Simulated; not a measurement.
The numbers below are computed, except where a source is named.
Species: Db VII. Configuration: [Rn] 5f13.

Code: a radial shooting solver on a logarithmic mesh with Libxc functionals. Model: scalar-relativistic Kohn-Sham, PBE, spin-polarised, spherical densities, finite nucleus; open shells are filled with parallel spins first (spin-orbit coupling, left out, can overturn this in heavy ions); Fermi nuclear charge, rms radius 5.96 fm (estimated from 0.836 A^(1/3) + 0.57 fm).

Energy parts (Ry):
part                        energy
total                  -78880.9129
kinetic                 99285.3143
electron-nucleus      -205103.6887
Hartree                 28138.8791
exchange-correlation    -1201.4175

Orbitals (lengths in bohr, moments of r in powers of bohr):
orbital  occ.  eigenvalue (Ry)       <r^4>      <r^2>   <1/r>      <r>
1s down     1        -11885.09   9.317e-08  0.0001756   159.7  0.01105
1s up       1        -11885.09   9.317e-08  0.0001756   159.7  0.01105
2s up       1        -2350.176  0.00001185   0.002575   37.73  0.04635
2s down     1        -2350.175  0.00001185   0.002575   37.73  0.04635
2p up       3        -1843.304  0.00001275   0.002515   28.72  0.04520
2p down     3        -1843.304  0.00001275   0.002515   28.72  0.04520
3s up       1        -621.8915   0.0004179    0.01660   13.66   0.1202
3s down     1        -621.8770   0.0004179    0.01660   13.66   0.1202
3p up       3        -485.1574   0.0005655    0.01901   11.20   0.1279
3p down     3        -485.1415   0.0005655    0.01901   11.20   0.1279
3d up       5        -390.3017   0.0004478    0.01607   10.19   0.1173
3d down     5        -390.2890   0.0004478    0.01607   10.19   0.1173
4s up       1        -174.5962    0.007941    0.07467   5.990   0.2572
4s down     1        -174.5869    0.007941    0.07467   5.990   0.2572
4p up       3        -130.2002     0.01204    0.09122   5.039   0.2835
4p down     3        -130.1927     0.01203    0.09122   5.039   0.2835
4d up       5        -94.04500     0.01468    0.09839   4.532   0.2927
4d down     5        -94.03649     0.01468    0.09838   4.532   0.2927
4f up       7        -58.69766     0.01412    0.09101   4.187   0.2805
4f down     7        -58.68387     0.01411    0.09100   4.187   0.2805
5s up       1        -46.08619      0.1225     0.2968   2.804   0.5153
5s down     1        -46.04591      0.1223     0.2966   2.805   0.5151
5p up       3        -31.61523      0.2139     0.3890   2.348   0.5888
5p down     3        -31.56526      0.2137     0.3888   2.349   0.5886
5d up       5        -18.88788      0.3892     0.5125   1.989   0.6724
5d down     5        -18.83321      0.3893     0.5124   1.989   0.6723
6s up       1        -11.49198       2.433      1.317   1.234    1.088
6s down     1        -11.45135       2.446      1.320   1.232    1.089
6p up       3         -7.81749       5.562      1.977  0.9755    1.332
6p down     3         -7.79001       5.602      1.984  0.9733    1.334
5f up       7         -7.18333       1.355     0.8795   1.505   0.8654
5f down     6         -7.13150       1.369     0.8828   1.504   0.8668

The highest occupied level is 5f down at -97.029 eV. The density falls to 0.001 e/bohr^3 at r = 2.81 bohr. For comparison, the ionisation energy in NIST's Atomic Spectra Database is 99 eV (theoretical). In exact Kohn-Sham theory the highest level is minus the ionisation energy, but local and semilocal functionals leave it too shallow, through self-interaction and a potential that decays too fast; potentials with the right tail come closer. The spin density at the nucleus is -5.52 e/bohr^3 (1s 0.01, 2s -1.48, 3s -10.26, 4s 9.53, 5s -27.12, 6s 23.80). The electron density at the nucleus is 2.137e+07 e/bohr^3 (large components only). Spin moment in Bohr magnetons: 1.

Time and hardware: the calculation behind this took 0.35 s on one thread (processor not recorded).
